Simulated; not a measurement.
CH$_{7}$GaSSi, SMILES `[CH3][GaH][SiH2]S`, relaxed with RKS PBE0-D4/def2-TZVP in the Gaussian-basis code of the program from a PBE-D4/def2-SVP geometry. The force threshold is 0.005 eV/Å; the program also tests the step.

Charge 0, multiplicity 1.

Start:

```xyz
11

C    -0.540    1.578    1.215
Ga   -0.840   -0.128    0.259
Si    1.035   -1.510   -0.227
S     0.740   -0.096   -1.993
H    -1.067    2.405    0.698
H     0.537    1.824    1.285
H    -0.947    1.501    2.244
H    -2.221   -0.629   -0.325
H     1.070   -2.908   -0.790
H     2.426   -1.150    0.230
H    -0.193   -0.888   -2.597
```

Problem. By how much does the energy fall, and how many steps does the optimiser take? (An estimate is asked.)

Solution. The program gave: 3.87 kJ/mol, in 14 steps, 1 of them rejected.

Problem. Which bonds change most? (An estimate is asked.)

Solution. Computed: Si3–S4 from 2.282 to 2.220 Å; Si3–H9 from 1.508 to 1.488 Å; S4–H11 from 1.364 to 1.344 Å; Si3–H10 from 1.507 to 1.487 Å.

Problem. Give the relaxed structure. (Estimate.)

Solution. The program gave:
```xyz
11

C    -0.546    1.568    1.223
Ga   -0.826   -0.133    0.275
Si    1.035   -1.482   -0.276
S     0.811   -0.167   -2.051
H    -1.094    2.376    0.737
H     0.511    1.831    1.270
H    -0.919    1.475    2.246
H    -2.199   -0.584   -0.345
H     1.051   -2.898   -0.730
H     2.391   -1.122    0.221
H    -0.215   -0.864   -2.569
```

Wall time of a run on this molecule (11 atoms): PBE0-D4/def2-TZVP relaxation, 48 s. It ran on 4 threads of Arm Neoverse V2. The host was shared, and the program was a development build.
